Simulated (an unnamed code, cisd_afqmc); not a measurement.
Species: C₂HF₃, charge 0, singlet. C2HF3 (1,1,2-trifluoroethene, SMILES FC=C(F)F).
B3LYP-D3(BJ)/def2-TZVP minimum from the unnamed code:
```xyz
6

F      1.7095     0.7692     0.1822
C      0.9284    -0.3166     0.0722
C     -0.3821    -0.1948    -0.0416
F     -1.0399     0.9450    -0.0594
F     -1.1931    -1.2324    -0.1525
H      1.4347    -1.2680     0.0833
```
Charge 0, spin multiplicity 1.

Atomisation energy term by term, kcal/mol (programs: unnamed code, cisd_afqmc). UHF or UKS for unpaired electrons; spin-orbit terms are left out. Correlated methods leave the cores frozen. Rows without X2C or -DK are non-relativistic. AFQMC is phaseless with a CISD trial state; ± is one standard error, without the phaseless bias. Outlying blocks are dropped, and bars are widened where a walk drifts. Over all cases where full CI ran beside it in this data, AFQMC minus full CI had a median of +0.1 mEh and passed +0.4 mEh in a tenth of the cases. CBS(X,Y): correlation extrapolated as X^-3, Hartree-Fock from the larger set. A bracket is a step between two methods taken in the basis named. 'core' is core correlation in cc-pwCVTZ, 'X2C' scalar relativity in cc-pVTZ-DK, both at CCSD(T). Where a partner has so few electrons that a lower coupled-cluster level is exact, that level stands in.

| term | basis | kcal/mol |
|---|---|---|
| Hartree-Fock | cc-pVQZ | 390.78 |
| CCSD correlation | CBS(cc-pVTZ,cc-pVQZ) | 175.56 |
| (T) | CBS(cc-pVTZ,cc-pVQZ) | 16.08 |
| CCSDT(Q) - CCSD(T) | cc-pVDZ | 1.03 |
| core correlation | cc-pwCVTZ | 2.57 |
| scalar relativity | X2C, cc-pVTZ-DK | -0.87 |
| sum: De |  | 585.1 |

The step beyond CCSD(T) by other levels: AFQMC/CISD in cc-pVTZ 0.68 ± 0.27 kcal/mol.
